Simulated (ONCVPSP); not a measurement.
Pseudopotential generation for Ta: ONCV, PBE, non-relativistic.

| Item | Value |
| --- | --- |
| Element | Ta (Z = 73) |
| Generator | ONCVPSP 4.0.1 |
| Type | optimised norm-conserving Vanderbilt (ONCV) |
| Functional | PBE |
| Relativity | non-relativistic |
| Frozen core | [Xe] |
| Valence charge | 19 |
| Reference configuration | 4f14 5d3 6s2 |
| Partial waves | 6s: rc 2.60 bohr, ncon 4, nbas 8, qcut 2 1/bohr, 2 projectors, debl 3.1 Ha; p scattering state at 0.15 Ha: rc 2.10 bohr, ncon 3, nbas 6, qcut 4.3 1/bohr, 2 projectors, debl 0.8 Ha; 5d: rc 1.65 bohr, ncon 3, nbas 8, qcut 5.2 1/bohr, 2 projectors, debl 3.9 Ha; 4f: rc 0.55 bohr, ncon 5, nbas 8, qcut 18.7 1/bohr, 3 projectors, debl 3 Ha |
| Local potential | polynomial inside 0.40 bohr (lpopt 5, dvloc0 0 Ha) |
| Core correction | Teter function, fcfact 5.5, rcfact 1.5 |

All-electron outer shells of the reference configuration (PBE, non-relativistic, ld1.x):

| shell | level (eV) | outermost node (bohr) | outermost maximum (bohr) |
| --- | --- | --- | --- |
| 5p | -37.29 | 0.61 | 1.17 |
| 4f | -32.37 | – | 0.44 |
| 5d | -4.77 | 0.65 | 1.54 |
| 6s | -4.59 | 1.45 | 3.07 |

Task: Is a potential produced?

Result: No. ONCVPSP 4.0.1 stopped with "ERROR pspot: first pseudo wave function has node, program will stop": the optimised pseudo-wave of the first projector has a node, so the radial equation cannot be inverted for a potential. It happened in the p channel.

The ONCVPSP run behind this lasted 1.8 s of wall time on one thread (processor not recorded).
